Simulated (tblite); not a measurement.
Species: C3H12Ge2Se.
Numbering: `[CH3:1][C@H:2]([GeH3:3])[GeH2:4][CH2:5][SeH:6]` (hydrogens: H7, H8, H9 on C1; H10 on C2; H11, H12, H13 on Ge3; H14, H15 on Ge4; H16, H17 on C5; H18 on Se6)

Computed with GFN2-xTB (tblite), gas phase: L-BFGS steps from a force-field or distance-geometry start until the largest atomic force falls under 0.01 eV/Å.

The end geometry, which sets the zero of energy:
```
atom  x, y, z in Å
C1     -0.7736   -1.8855   -1.1338
C2     -0.2418   -0.8590   -0.1405
Ge3    -1.7183   -0.0501    0.8929
Ge4     0.7992    0.5462   -1.0760
C5      1.5384    1.8960    0.1771
Se6     2.6583    1.1033    1.5843
H7     -1.3243   -2.6743   -0.6197
H8      0.0420   -2.3436   -1.6952
H9     -1.4489   -1.4116   -1.8466
H10     0.4316   -1.3580    0.5628
H11    -2.5606   -1.1156    1.5269
H12    -1.2240    0.8461    1.9884
H13    -2.6105    0.7630    0.0112
H14     1.9259   -0.0861   -1.8537
H15    -0.0650    1.2773   -2.0759
H16     2.2001    2.5836   -0.3508
H17     0.7588    2.4823    0.6643
H18     1.6041    0.2926    2.1592
```

**Question.** These geometries come from the run, each turned onto the end geometry. Order them by energy, lowest first.
A.
```
atom  x, y, z in Å
C1     -0.7605   -1.8936   -1.1255
C2     -0.2223   -0.8650   -0.1404
Ge3    -1.6961   -0.0240    0.8717
Ge4     0.7863    0.5519   -1.0928
C5      1.5096    1.8768    0.1950
Se6     2.6838    1.0027    1.5051
H7     -1.3236   -2.6753   -0.6147
H8      0.0582   -2.3561   -1.6756
H9     -1.4217   -1.4075   -1.8435
H10     0.4520   -1.3439    0.5766
H11    -2.5461   -1.0584    1.5432
H12    -1.2145    0.9155    1.9385
H13    -2.5867    0.7640   -0.0337
H14     1.9105   -0.0676   -1.8801
H15    -0.1053    1.2560   -2.0888
H16     2.1345    2.6228   -0.2940
H17     0.7263    2.3932    0.7496
H18     1.6070    0.3150    2.1843
```
B.
```
atom  x, y, z in Å
C1     -0.7547   -1.8765   -1.1157
C2     -0.2282   -0.8467   -0.1264
Ge3    -1.6956   -0.0192    0.8696
Ge4     0.7812    0.5415   -1.0908
C5      1.5014    1.8632    0.1824
Se6     2.6819    0.9794    1.4810
H7     -1.3196   -2.6610   -0.6092
H8      0.0647   -2.3379   -1.6704
H9     -1.4129   -1.3936   -1.8390
H10     0.4416   -1.3387    0.5815
H11    -2.5262   -1.0660    1.5291
H12    -1.1920    0.9089    1.9217
H13    -2.5723    0.7556   -0.0504
H14     1.9188   -0.0809   -1.8561
H15    -0.1180    1.2623   -2.0595
H16     2.1095    2.6222   -0.3072
H17     0.7255    2.3687    0.7561
H18     1.5863    0.3253    2.1782
```
C.
```
atom  x, y, z in Å
C1     -0.7514   -1.8681   -1.1159
C2     -0.2271   -0.8436   -0.1253
Ge3    -1.7086   -0.0117    0.8733
Ge4     0.7869    0.5426   -1.0956
C5      1.5009    1.8609    0.1823
Se6     2.6779    0.9545    1.4801
H7     -1.3143   -2.6468   -0.6045
H8      0.0699   -2.3276   -1.6645
H9     -1.4116   -1.3867   -1.8367
H10     0.4406   -1.3420    0.5888
H11    -2.5220   -1.0867    1.5275
H12    -1.1669    0.9147    1.9236
H13    -2.5716    0.7585   -0.0743
H14     1.9274   -0.0912   -1.8409
H15    -0.1314    1.2701   -2.0442
H16     2.0935    2.6210   -0.3293
H17     0.7172    2.3541    0.7595
H18     1.5820    0.3348    2.1710
```
D.
```
atom  x, y, z in Å
C1     -0.7698   -1.8972   -1.1300
C2     -0.2384   -0.8556   -0.1515
Ge3    -1.7096   -0.0313    0.8762
Ge4     0.7900    0.5532   -1.0917
C5      1.5188    1.8780    0.1933
Se6     2.6821    1.0555    1.5540
H7     -1.3224   -2.6759   -0.6002
H8      0.0519   -2.3646   -1.6764
H9     -1.4411   -1.4374   -1.8574
H10     0.4385   -1.3472    0.5536
H11    -2.5564   -1.0712    1.5455
H12    -1.2118    0.8923    1.9465
H13    -2.6015    0.7645   -0.0211
H14     1.9240   -0.0520   -1.8795
H15    -0.0861    1.2810   -2.0815
H16     2.1566    2.5997   -0.3181
H17     0.7360    2.4242    0.7210
H18     1.6307    0.2903    2.1923
```
E.
```
atom  x, y, z in Å
C1     -0.7608   -1.8937   -1.1259
C2     -0.2317   -0.8578   -0.1426
Ge3    -1.7075   -0.0250    0.8789
Ge4     0.7885    0.5528   -1.0927
C5      1.5155    1.8780    0.1951
Se6     2.6849    1.0272    1.5279
H7     -1.3193   -2.6741   -0.6102
H8      0.0519   -2.3655   -1.6790
H9     -1.4263   -1.4247   -1.8485
H10     0.4475   -1.3497    0.5574
H11    -2.5553   -1.0637    1.5491
H12    -1.2161    0.9090    1.9445
H13    -2.5934    0.7663   -0.0295
H14     1.9173   -0.0578   -1.8868
H15    -0.0971    1.2618   -2.0916
H16     2.1425    2.6160   -0.3025
H17     0.7338    2.4073    0.7383
H18     1.6172    0.3002    2.1931
```

**Answer.** D (0.003 eV), E (0.006 eV), A (0.011 eV), B (0.025 eV), C (0.043 eV).

In the order of the answer:

| step | E above end (eV) | largest force (eV/Å) | rms force component (eV/Å) | rms distance from end (Å) | rms bond change (Å) | bond most changed (Å) |
| --- | --- | --- | --- | --- | --- | --- |
| 23 | 0.003 | 0.05 | 0.017 | 0.041 | 0.001 | C5–Se6 +0.005 |
| 17 | 0.006 | 0.06 | 0.024 | 0.052 | 0.002 | Se6–H18 +0.004 |
| 11 | 0.011 | 0.14 | 0.032 | 0.061 | 0.001 | Ge4–H14 -0.002 |
| 7 | 0.025 | 0.20 | 0.058 | 0.072 | 0.008 | C2–Ge3 -0.018 |
| 4 | 0.043 | 0.28 | 0.079 | 0.081 | 0.006 | Ge4–C5 -0.015 |

The cost below is that of the whole relaxation. Time: 0.37 s of wall time. Hardware: one thread, Arm Neoverse V2 (aarch64), no GPU, on a shared host.
